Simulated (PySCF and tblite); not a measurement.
The numbers below are computed, except where a source is named.
5 regioisomers of C₅HBClFN₂:

```
isomer                                                        SMILES
     A    [N:1]#[C:2][c:3]1[b:4][n:5][cH:6][c:7]([F:8])[c:9]1[Cl:10]
     B  [N:1]#[C:2][c:3]1[cH:4][c:5]([Cl:6])[c:7]([F:8])[b:9][n:10]1
     C    [N:1]#[C:2][c:3]1[cH:4][c:5]([Cl:6])[b:7][n:8][c:9]1[F:10]
     D    [N:1]#[C:2][c:3]1[cH:4][n:5][b:6][c:7]([Cl:8])[c:9]1[F:10]
     E    [N:1]#[C:2][c:3]1[n:4][b:5][cH:6][c:7]([F:8])[c:9]1[Cl:10]
```

Protocol: conformer search, at most 4 conformers an isomer, GFN2-xTB geometries, energies PBE0/pcSseg-1 (D3(BJ) added where defined), weights at 298.15 K with GFN2-xTB thermal terms. Programs: PySCF with density fitting and tblite.

(1) Rank the isomers by free energy at 298.15 K.

Results:

(1) 
```tsv
isomer	ΔG (kcal/mol)	ΔE, lowest conformer	conformers	largest weight %	rms dipole (D)
C	0.0	0.0	1	100	4.53
D	7.8	7.9	1	100	4.49
E	8.0	8.2	1	100	5.21
A	8.5	8.8	1	100	3.37
B	12.3	12.4	1	100	3.23
```

The calculation behind this (11 atoms in its input) took 2.6 min of wall time on one thread of Arm Neoverse V1, with a peak memory of 0.95 GiB. The host was shared, so the time is rough.
